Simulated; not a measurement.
Relaxation of H7Si3 (intended: SMILES [SiH3][SiH][SiH3]; all coordinates scaled by 0.88). Method: B3LYP (VWN5)/def2-TZVP, unrestricted.

Input:
```yaml
crystal:
  periodic: [false, false, false]
  atoms:
    - { symbol: Si, position_ang: [1.7633, 0.2313, 0.1279] }
    - { symbol: Si, position_ang: [0.0215, -0.2177, -0.7894] }
    - { symbol: Si, position_ang: [-1.7802, -0.0296, 0.0988] }
    - { symbol: H, position_ang: [2.435, -0.7329, 0.6688] }
    - { symbol: H, position_ang: [1.5104, 1.063, 1.0831] }
    - { symbol: H, position_ang: [2.587, 0.8209, -0.6762] }
    - { symbol: H, position_ang: [0.1097, -1.3112, -1.4925] }
    - { symbol: H, position_ang: [-2.4533, -1.1012, 0.3414] }
    - { symbol: H, position_ang: [-2.5683, 0.7206, -0.6005] }
    - { symbol: H, position_ang: [-1.6253, 0.5567, 1.2385] }
basis:
  gaussian: { orbitals: def2-TZVP }
hamiltonian:
  xc: b3lyp5
magnetization:
  spin_polarized: true
  initial_magnetization: 1
relax:
  f_tol: 0.004
  max_steps: 150
  escape_saddle: false
```

Output:

```
[...]
integrals: 0.07 GiB planned
1091 factors; their error is unknown
mean field: 0.86 GiB planned
mean field evaluation 96: about -23743.0634 eV, gradient 2.7e-1 eV
mean field -23743.06383497 eV, -872.5415023085 hartree, gradient 1.0e-5 eV, S^2 0.753801; 0 other end points of the search recorded, 0 dependent functions left out
the calculation of the forces begins
reference -23743.06413910 eV, -872.5415134852 hartree; 25, 24 occupied and 128, 129 virtual orbitals, 1091 factors
relax step  14: F+E_penalty+E_count = -23743.06383497 eV  Δ(F+E_penalty+E_count) = -1.828e-4 eV  max|allowed force component| = 3.255e-2 eV/Å  Δτ_max = 0.0116 Å  (25 SCF iters, accepted)
these checks for a lower state are left out or cut short: starts, cluster_reference, orbital_swaps, neighbouring_geometries, increment
integrals: 0.07 GiB planned
1091 factors; their error is unknown
mean field: 0.86 GiB planned
mean field -23743.06406194 eV, -872.5415106496 hartree, gradient 8.1e-6 eV, S^2 0.753778; 0 other end points of the search recorded, 0 dependent functions left out
the calculation of the forces begins
reference -23743.06436601 eV, -872.5415218237 hartree; 25, 24 occupied and 128, 129 virtual orbitals, 1091 factors
relax step  15: F+E_penalty+E_count = -23743.06406194 eV  Δ(F+E_penalty+E_count) = -2.270e-4 eV  max|allowed force component| = 2.765e-3 eV/Å  Δτ_max = 0.0116 Å  (26 SCF iters, accepted)
these checks for a lower state are left out or cut short: starts, cluster_reference, orbital_swaps, neighbouring_geometries, increment
integrals: 0.07 GiB planned
1091 factors; their error is unknown
mean field: 0.86 GiB planned
mean field -23743.06409777 eV, -872.5415119662 hartree, gradient 7.1e-6 eV, S^2 0.753776; 0 other end points of the search recorded, 0 dependent functions left out
the calculation of the forces begins
reference -23743.06440185 eV, -872.5415231409 hartree; 25, 24 occupied and 128, 129 virtual orbitals, 1091 factors
relax step  16: F+E_penalty+E_count = -23743.06409777 eV  Δ(F+E_penalty+E_count) = -3.583e-5 eV  max|allowed force component| = 3.226e-3 eV/Å  Δτ_max = 0.0127 Å  (25 SCF iters, accepted)
these checks for a lower state are left out or cut short: starts, cluster_reference, orbital_swaps, neighbouring_geometries, increment
integrals: 0.07 GiB planned
1091 factors; their error is unknown
mean field: 0.86 GiB planned
mean field -23743.06412986 eV, -872.5415131454 hartree, gradient 1.0e-5 eV, S^2 0.753777; 0 other end points of the search recorded, 0 dependent functions left out
the calculation of the forces begins
reference -23743.06443395 eV, -872.5415243207 hartree; 25, 24 occupied and 128, 129 virtual orbitals, 1091 factors
relax step  17: F+E_penalty+E_count = -23743.06412986 eV  Δ(F+E_penalty+E_count) = -3.209e-5 eV  max|allowed force component| = 3.492e-3 eV/Å  Δτ_max = 0.0148 Å  (26 SCF iters, accepted)
these checks for a lower state are left out or cut short: starts, cluster_reference, orbital_swaps, neighbouring_geometries, increment
integrals: 0.07 GiB planned
1091 factors; their error is unknown
mean field: 0.86 GiB planned
mean field -23743.06415420 eV, -872.5415140400 hartree, gradient 1.3e-5 eV, S^2 0.753777; 0 other end points of the search recorded, 0 dependent functions left out
the calculation of the forces begins
reference -23743.06445833 eV, -872.5415252165 hartree; 25, 24 occupied and 128, 129 virtual orbitals, 1091 factors
relax step  18: F+E_penalty+E_count = -23743.06415420 eV  Δ(F+E_penalty+E_count) = -2.434e-5 eV  max|allowed force component| = 4.361e-3 eV/Å  Δτ_max = 0.0144 Å  (24 SCF iters, accepted)
these checks for a lower state are left out or cut short: starts, cluster_reference, orbital_swaps, neighbouring_geometries, increment
integrals: 0.07 GiB planned
1091 factors; their error is unknown
mean field: 0.86 GiB planned
mean field evaluation 128: about -23743.0642 eV, gradient 1.7e-5 eV
mean field -23743.06417779 eV, -872.5415149068 hartree, gradient 5.9e-5 eV, S^2 0.753776; 0 other end points of the search recorded, 0 dependent functions left out
the calculation of the forces begins
reference -23743.06448195 eV, -872.5415260845 hartree; 25, 24 occupied and 128, 129 virtual orbitals, 1091 factors
relax step  19: F+E_penalty+E_count = -23743.06417779 eV  Δ(F+E_penalty+E_count) = -2.359e-5 eV  max|allowed force component| = 6.629e-3 eV/Å  Δτ_max = 0.0157 Å  (26 SCF iters, accepted)
these checks for a lower state are left out or cut short: starts, cluster_reference, orbital_swaps, neighbouring_geometries, increment
integrals: 0.07 GiB planned
1091 factors; their error is unknown
mean field: 0.86 GiB planned
mean field -23743.06420006 eV, -872.5415157253 hartree, gradient 1.4e-5 eV, S^2 0.753779; 0 other end points of the search recorded, 0 dependent functions left out
the calculation of the forces begins
reference -23743.06450422 eV, -872.5415269030 hartree; 25, 24 occupied and 128, 129 virtual orbitals, 1091 factors
relax step  20: F+E_penalty+E_count = -23743.06420006 eV  Δ(F+E_penalty+E_count) = -2.227e-5 eV  max|allowed force component| = 5.647e-3 eV/Å  Δτ_max = 0.0077 Å  (25 SCF iters, accepted)
these checks for a lower state are left out or cut short: starts, cluster_reference, orbital_swaps, neighbouring_geometries, increment
integrals: 0.07 GiB planned
1091 factors; their error is unknown
mean field: 0.86 GiB planned
mean field -23743.06420967 eV, -872.5415160786 hartree, gradient 8.0e-6 eV, S^2 0.753783; 0 other end points of the search recorded, 0 dependent functions left out
the calculation of the forces begins
reference -23743.06451381 eV, -872.5415272555 hartree; 25, 24 occupied and 128, 129 virtual orbitals, 1091 factors
relax step  21: F+E_penalty+E_count = -23743.06420967 eV  Δ(F+E_penalty+E_count) = -9.613e-6 eV  max|allowed force component| = 4.890e-3 eV/Å  Δτ_max = 0.0125 Å  (26 SCF iters, accepted)
these checks for a lower state are left out or cut short: starts, cluster_reference, orbital_swaps, neighbouring_geometries, increment
integrals: 0.07 GiB planned
1091 factors; their error is unknown
mean field: 0.86 GiB planned
mean field -23743.06421100 eV, -872.5415161273 hartree, gradient 2.1e-5 eV, S^2 0.753785; 0 other end points of the search recorded, 0 dependent functions left out
the calculation of the forces begins
reference -23743.06451512 eV, -872.5415273037 hartree; 25, 24 occupied and 128, 129 virtual orbitals, 1091 factors
relax step  22: F+E_penalty+E_count = -23743.06421100 eV  Δ(F+E_penalty+E_count) = -1.325e-6 eV  max|allowed force component| = 4.510e-3 eV/Å  Δτ_max = 0.0042 Å  (22 SCF iters, accepted)
these checks for a lower state are left out or cut short: starts, cluster_reference, orbital_swaps, neighbouring_geometries, increment
integrals: 0.07 GiB planned
1091 factors; their error is unknown
mean field: 0.86 GiB planned
mean field -23743.06421766 eV, -872.5415163720 hartree, gradient 6.2e-5 eV, S^2 0.753784; 0 other end points of the search recorded, 0 dependent functions left out
the calculation of the forces begins
reference -23743.06452179 eV, -872.5415275485 hartree; 25, 24 occupied and 128, 129 virtual orbitals, 1091 factors
relax step  23: F+E_penalty+E_count = -23743.06421766 eV  Δ(F+E_penalty+E_count) = -6.658e-6 eV  max|allowed force component| = 2.413e-3 eV/Å  Δτ_max = 0.0031 Å  (22 SCF iters, accepted)
integrals: 0.07 GiB planned
1091 factors; their error is unknown
mean field: 0.86 GiB planned
mean field evaluation 160: about -23742.9878 eV, gradient 1.1e-1 eV
mean field -23743.06421766 eV, -872.5415163720 hartree, gradient 6.2e-5 eV, S^2 0.753784; 1 other end points of the search recorded, 0 dependent functions left out
the calculation of the forces begins
reference -23743.06452179 eV, -872.5415275485 hartree; 25, 24 occupied and 128, 129 virtual orbitals, 1091 factors
Total energy: -23743.06452179 eV, -872.5415275485 hartree
Atom 0 at     2.001575     0.208362     0.211418 Å, force     0.002413    -0.000076     0.000611 eV/Å
Atom 1 at     0.003787     0.093914    -0.999245 Å, force    -0.000271    -0.000156    -0.000344 eV/Å
Atom 2 at    -2.015821    -0.028325     0.173897 Å, force    -0.001505    -0.000280     0.000110 eV/Å
Atom 3 at     2.320661    -1.068483     0.903090 Å, force    -0.000419     0.001729    -0.000923 eV/Å
Atom 4 at     1.889035     1.277840     1.233156 Å, force    -0.000224    -0.001587    -0.001648 eV/Å
Atom 5 at     3.123092     0.533436    -0.703988 Å, force    -0.002153    -0.000496     0.001593 eV/Å
Atom 6 at     0.072198    -0.892040    -2.113299 Å, force     0.000106     0.000663     0.001029 eV/Å
Atom 7 at    -2.197341    -1.335887     0.857799 Å, force     0.000341     0.000875    -0.000510 eV/Å
Atom 8 at    -3.150430     0.167655    -0.761789 Å, force     0.001335    -0.000201     0.000782 eV/Å
Atom 9 at    -2.046955     1.043429     1.198861 Å, force     0.000375    -0.000471    -0.000700 eV/Å
Dipole moment:     0.000142    -0.001000    -0.007596 e Å
```

Vibrations at the relaxed geometry, end of the output:

```
Atom 1 at     0.003787     0.093914    -0.999245 Å, force    -0.000264    -0.000084    -0.000462 eV/Å
Atom 2 at    -2.015821    -0.028325     0.173897 Å, force    -0.001427    -0.000240     0.000153 eV/Å
Atom 3 at     2.320661    -1.068483     0.903090 Å, force    -0.000429     0.001756    -0.000950 eV/Å
Atom 4 at     1.889035     1.277840     1.233156 Å, force    -0.000194    -0.001634    -0.001625 eV/Å
Atom 5 at     3.123092     0.533436    -0.703988 Å, force    -0.002121    -0.000520     0.001583 eV/Å
Atom 6 at     0.072198    -0.892040    -2.113299 Å, force     0.000106     0.000597     0.001099 eV/Å
Atom 7 at    -2.197341    -1.335887     0.857799 Å, force     0.000330     0.000907    -0.000539 eV/Å
Atom 8 at    -3.150431     0.167655    -0.761789 Å, force     0.001308    -0.000228     0.000773 eV/Å
Atom 9 at    -2.046955     1.043429     1.198861 Å, force     0.000349    -0.000524    -0.000675 eV/Å
Dipole moment:     0.000142    -0.001011    -0.007595 e Å
Vibrations: 75.06 79.17 95.42 309.50 365.41 440.09 464.58 485.95 546.67 578.86 726.54 877.28 906.91 941.67 946.23 948.62 950.09 2180.50 2192.91 2196.71 2215.15 2217.31 2222.64 2225.30 cm⁻¹, zero-point energy 1.561492 eV
```

Outcome: the intended bonds are there; minimum. <S²> = 0.75. Bonds are judged by distance (1.2 times the sum of covalent radii, 1.32 for bridging hydrogen, 1.5 where pieces are held stiffly; atoms across a flat four-ring of two O, N, S or halogen bridges, and doubly bridged s-block atoms, are not joined).
